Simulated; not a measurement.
The numbers below are computed, except where a source is named.
Eu11+, configuration [Kr] 4d10 4f4 5s2. Code: a radial shooting solver on a logarithmic mesh with Libxc functionals. Model: scalar-relativistic Kohn-Sham, PBE, spin-polarised, spherical densities, point nucleus; open shells are filled with parallel spins first (spin-orbit coupling, left out, can overturn this in heavy ions).

Unscreened Slater integrals over Kohn-Sham orbitals (cm^-1). They are taken over the spin-up orbitals. Empty in this configuration: 5p.

integral    value
F0(4f,4f)  277720
F2(4f,4f)  138440
F4(4f,4f)   88257
F6(4f,4f)   63908
F0(4f,5s)  194710
G3(4f,5s)   31788
F0(4f,4d)  292130
F2(4f,4d)  145010
F4(4f,4d)   93819
G1(4f,4d)  169890
G3(4f,4d)  108580
G5(4f,4d)   77316
F0(4f,4p)  301260
F2(4f,4p)  150770
G2(4f,4p)  132110
G4(4f,4p)   91894
F0(4f,5p)  182740
F2(4f,5p)   65896
G2(4f,5p)   27677
G4(4f,5p)   23516
F0(5s,5s)  166090
F0(5s,4d)  199810
G2(5s,4d)   23406
F0(5s,4p)  202210
G1(5s,4p)   17665
F0(5s,5p)  159050
G1(5s,5p)  108630
F0(4d,4d)  311030
F2(4d,4d)  158940
F4(4d,4d)  106740
F0(4d,4p)  321290
F2(4d,4p)  165470
G1(4d,4p)  210030
G3(4d,4p)  131920
F0(4d,5p)  187050
F2(4d,5p)   60920
G1(4d,5p)   17833
G3(4d,5p)   17886
F0(4p,4p)  333020
F2(4p,4p)  174860
F0(4p,5p)  189120
F2(4p,5p)   57605
G0(4p,5p)   12140
G2(4p,5p)   15925
F0(5p,5p)  153110
F2(5p,5p)   83409

Derived for the open shells (J is the average intra-shell exchange parameter used in DFT+U). 4f: F4/F2 = 0.638, F6/F2 = 0.462, J = (286 F2 + 195 F4 + 250 F6)/6435 = 11310 cm^-1.

Run time: the calculation behind this took 0.31 s of wall time on one thread (processor not recorded).
